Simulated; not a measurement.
Saddle point of CH$_{4}$BClF$_{2}$, singlet (CH₃BF₂ ([CH3][B]([F])[F]) + HCl → BClF₂ ([F][B]([F])[Cl]) + CH₄; bonds formed: B1–Cl6, C2–H5; bonds broken: B1–C2, H5–Cl6), PBE0-D4/def2-TZVP structure:

```csv
atom,x (Å),y (Å),z (Å)
B1,-0.4419,-0.6994,0.2523
C2,0.0557,0.8648,-0.2698
F3,-1.1078,-1.3459,-0.6998
F4,-0.9182,-0.6739,1.4935
H5,0.9164,-0.2031,-0.0166
Cl6,1.4888,-1.6138,0.3658
H7,0.5760,1.5133,0.4349
H8,0.4273,0.9858,-1.2872
H9,-0.9964,1.1721,-0.2730
```

Energies are electronic, without zero-point energy. Barriers and step energies count from the start structure reached by relaxing down the imaginary mode; all methods use the PBE0-D4 structures, on which another method's saddle can fall below an end. Computed with an electronic-structure code (basis: def2-TZVPP, with def2-QZVPP for the basis limit); correlated methods freeze the cores. B3LYP uses VWN-RPA correlation. Extrapolation: Hartree–Fock as exp(−7.88 √X), correlation as X^−2.97.

| method | barrier (eV) | step energy (eV) |
| --- | --- | --- |
| SPW92 | 0.734 | -0.633 |
| PBE-D4 | 1.123 | -0.681 |
| BLYP-D4 | 1.411 | -0.684 |
| r2SCAN-D4 | 1.219 | -0.710 |
| B97M-V | 1.451 | -0.717 |
| PBE0-D4 | 1.296 | -0.669 |
| B3LYP-D4 | 1.525 | -0.674 |
| r2SCAN0-D4 | ? | -0.692 |
| BHLYP-D4 | 1.742 | -0.668 |
| CAM-B3LYP-D4 | 1.582 | -0.650 |
| wB97X-V | 1.538 | -0.658 |
| wB97M-V | 1.500 | -0.657 |
| B2PLYP | 1.575 | -0.691 |
| PBE-QIDH | 1.434 | -0.682 |
| RPA on PBE | ? | -0.645 |
| HF | 2.346 | -0.690 |
| MP2 | ? | -0.699 |
| CCSD | 1.745 | -0.646 |
| CCSD(T) | 1.603 | -0.659 |

(1) Fill in the withheld barriers. (Judge from chemistry; the value comes from the calculation.)

The T1 diagnostic stays at or below 0.012. The start structure is not quite a true minimum (one mode of 57i cm⁻¹). The end structure is not quite a true minimum (one mode of 55i cm⁻¹).

## Answers

(1) The calculation gives: RPA on PBE 1.629; MP2 1.477; r2SCAN0-D4 1.349 eV. Each is the energy of the saddle less that of the start structure, by the same method.

For comparison, the barrier by CCSD(T) at an estimated basis limit (MP2 extrapolated from triple and quadruple zeta, plus CCSD(T) − MP2 in triple zeta) is 1.563 eV.

Hydrogen chloride, the by-product of chloride precursors, can attack films and sites by steps of this kind.

Labels in which every atom is bracketed show which atoms are joined, not bond orders.

For scale, one of the runs: CCSD(T)/def2-TZVPP, 222 basis functions, launched by `dft run in.yaml --threads 4 --pin off --events-out ev --progress --plain --max-ram 9574MiB`. Hardware: 4 CPU threads of an Intel Xeon, shared host. Wall time 81 s; peak host memory 3.7 GiB.
